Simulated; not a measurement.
Isolated molecules relaxed with PBE0-D4/def2-TZVP; ΔE leaves out vibrations. CBS: MP2 limit from def2 TZ/QZ plus the TZ coupled-cluster correction, frozen cores. This one scheme is used for every species. Functionals use def2-TZVPP. One conformer a species, not always the lowest.

`C[Si](C)(N)F` + `BF` → `C[Si](C)(F)BF` + NH₃  (formal exchange of groups at the Si–N bond)

Question: Is it downhill or uphill in electronic energy at CCSD(T)/CBS, and by how much? (An estimate is asked.)

Answer: The calculation gave: Uphill: ΔE = +1.12 eV.

Question: What do these levels give: PBE0-D4, ωB97X-V, B2PLYP, PBE, MP2/def2-QZVPP, MP2/CBS(def2)? (An estimate is asked.)

Answer: The calculation gave: PBE0-D4 1.03, ωB97X-V 1.10, B2PLYP 1.15, PBE 0.94, MP2/def2-QZVPP 1.21, MP2/CBS(def2) 1.20 eV.

Largest T1 diagnostic among the species: 0.013.

From PBE to PBE0 (25 % exact exchange), in def2-TZVPP and without D4, ΔE moves by +0.08 eV. In def2-TZVPP, CCSD(T) changes the Hartree–Fock value by −0.14 eV (the triples alone add −0.02 eV) and MP2 changes it by −0.06 eV.

Wall times of runs on species here: CCSD(T)/def2-TZVPP single point (4 runs), 0.8 s to 4.9 min each. They ran on 2 to 4 threads of AMD EPYC 7R13 or Intel Xeon at 2.8 GHz (where recorded), plus one NVIDIA H100 GPU for one of the runs. Some shared hosts and GPUs; development build.
